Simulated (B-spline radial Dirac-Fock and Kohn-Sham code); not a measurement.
What relativity does to the binding energies of Pu¹⁴⁺

System: the Pu¹⁴⁺ ion in the configuration 1s2 2s2 2p6 3s2 3p6 3d10 4s2 4p6 4d10 4f14 5s2 5p6 5d10 6s2.

Both columns are ΔSCF binding energies of the configuration average from a B-spline atomic structure program: non-relativistic Hartree-Fock with a point nucleus, and Dirac-Fock with a finite nucleus and the Coulomb interaction alone, averaged over the two j levels with weights 2j+1.

| shell | Hartree-Fock (eV) | Dirac-Fock (eV) | shift (eV) | shift (%) |
| --- | --- | --- | --- | --- |
| 1s | 105913.2 | 122835.2 | +16922.01 | +15.98 |
| 2s | 18797.7 | 23484.7 | +4686.95 | +24.93 |
| 2p | 18181.4 | 19798.3 | +1616.96 | +8.89 |
| 3s | 5016.0 | 6225.2 | +1209.19 | +24.11 |
| 3p | 4714.1 | 5177.9 | +463.83 | +9.84 |
| 3d | 4156.2 | 4124.6 | -31.60 | -0.76 |
| 4s | 1498.5 | 1829.8 | +331.21 | +22.10 |
| 4p | 1356.8 | 1477.9 | +121.02 | +8.92 |
| 4d | 1094.8 | 1081.8 | -12.98 | -1.19 |
| 4f | 729.4 | 687.2 | -42.25 | -5.79 |
| 5s | 523.2 | 607.1 | +83.92 | +16.04 |
| 5p | 463.4 | 490.4 | +26.98 | +5.82 |
| 5d | 356.5 | 350.4 | -6.09 | -1.71 |
| 6s | 233.0 | 258.6 | +25.64 | +11.00 |

Relativity binds 1s, 2s, 2p, 3s, 3p, 4s, 4p, 5s, 5p, 6s more strongly, among those listed most of all 2s in relative terms, and 3d, 4d, 4f, 5d more weakly, because the contracted s and p shells screen the nucleus better.

Values without a named source are computed, but for edge energies of neutral atoms, which are taken from tables.
